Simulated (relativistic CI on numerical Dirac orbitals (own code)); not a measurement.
## Radial parameters of Rf XLIII

Computed by Dirac-Coulomb-Breit CI, KLI orbitals optimised for each configuration, QED by a radiative potential, unscaled Slater integrals (own radial code, finite nucleus).

Slater integrals F^k, G^k are unscaled and averaged over j, outside the closed core [Kr] 4d10; ζ comes from projecting the Hamiltonian with its Breit term on Σ l·s of the shell.

- 4f¹⁴5s5p: G^1(5s,5p) = 249670, ζ(5p) = 898490 cm⁻¹; <r>(5s) = 0.4831, <r^2>(5s) = 0.2605, <r>(5p) = 0.5235, <r^2>(5p) = 0.3075 (bohr units).
- 4f¹⁴5s5d: G^2(5s,5d) = 173980, ζ(5d) = 96060 cm⁻¹; <r>(5s) = 0.483, <r^2>(5s) = 0.2605, <r>(5d) = 0.5595, <r^2>(5d) = 0.3527 (bohr units).
- 4f¹⁴5s5f: G^3(5s,5f) = 135630, ζ(5f) = 18388 cm⁻¹; <r>(5s) = 0.483, <r^2>(5s) = 0.2605, <r>(5f) = 0.577, <r^2>(5f) = 0.3783 (bohr units).

Averages of the first 10 configurations, taken without configuration mixing, which lowers the lowest level and can move excited configurations by several eV; other configurations of the list can lie among them:

```tsv
Configuration	Parity	States	Average energy above the lowest level (eV)
4f¹⁴5s²	even	1	1.1
4f¹⁴5s5p	odd	12	201.7
4f¹⁴5s5d	even	20	422.2
4f¹⁴5s5f	odd	28	615.5
4f¹⁴5p5d	odd	60	627.9
4f¹⁴5s5g	even	36	785.3
4f¹³5s²5p	even	84	505.8
4f¹⁴5p²	even	15	411.1
4f¹³5p³	even	280	925.1
4f¹⁴5d²	even	45	847.4
```

Run time: the calculation behind this took 2.9 s on one thread of Arm Neoverse N1. The host was shared with other jobs, which can slow a run.
